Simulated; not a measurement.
Reactions of `C[SiH2][Al]([F])[F]`.

Gas-phase electronic energies from the program, PBE0-D4/def2-TZVP geometries. CCSD(T)/CBS adds triple-zeta CCSD(T) − MP2 to the extrapolated MP2 energy (def2 sets, frozen cores). This one scheme is used for every species. DFT in def2-TZVPP. Elements past krypton have def2 core potentials. For Br, Sn outer-core shells are correlated without core-valence functions, which leaves a few kJ/mol of doubt a bond. Scalar relativity is left out up to krypton. Each species was taken in one conformer, which may not be the lowest.

| reaction | ωB97M-V (kJ/mol) | CCSD(T)/CBS(def2) (kJ/mol) |
| --- | --- | --- |
| `C[SiH2][Al]([F])[F]` + `N=CO` → `COC=N` + `[F][Al]([F])[SiH3]` | 81 | 81 |
| `C[SiH2][Al]([F])[F]` + H₂ → `[F][AlH][F]` + `C[SiH3]` | -19 | -13 |
| `C[SiH2][Al]([F])[F]` + `OC(F)(F)F` → `C[SiH2]OC(F)(F)F` + `[F][AlH][F]` | -95 | -90 |
| `C[SiH2][Al]([F])[F]` + `O[SiH](Cl)Br` → `C[Si](O)(Cl)Br` + `[F][Al]([F])[SiH3]` | -23 | -22 |
| `C[SiH2][Al]([F])[F]` + CH₃SH → `C[S][Al]([F])[F]` + `C[SiH3]` | -97 | -95 |
| `C[SiH2][Al]([F])[F]` + `BN` → `BN[SiH2]C` + `[F][AlH][F]` | -41 | -39 |
| `C[SiH2][Al]([F])[F]` + `OCO` → `C[SiH2]OCO` + `[F][AlH][F]` | -90 | -85 |
| `C[SiH2][Al]([F])[F]` + `CNC` → `C[SiH2]N(C)C` + `[F][AlH][F]` | -47 | -43 |
| `C[SiH2][Al]([F])[F]` + CH₃NH₂ → `C[NH][Al]([F])[F]` + `C[SiH3]` | -85 | -82 |
| `C[SiH2][Al]([F])[F]` + `[NH2][SnH3]` → `C[SiH2][NH][SnH3]` + `[F][AlH][F]` | -60 | -60 |

Largest T1 diagnostic: 0.014, for `N=CO`.

Wall times of runs on species here (2 to 16 atoms): PBE0-D4/def2-TZVPP single point (23 runs), 0.05 to 9.5 s each on 2 to 4 threads, plus one NVIDIA H100 GPU for 2 of the runs; PBE0-D4/def2-TZVP vibrational analysis (18 runs), 0.15 s to 5.1 min each on 2 to 4 threads, plus one NVIDIA H100 GPU for one of the runs. They ran on various AMD EPYC, Arm Neoverse and Intel Xeon processors (where recorded). Some hosts and some GPUs were shared with other jobs. The program was a development build.
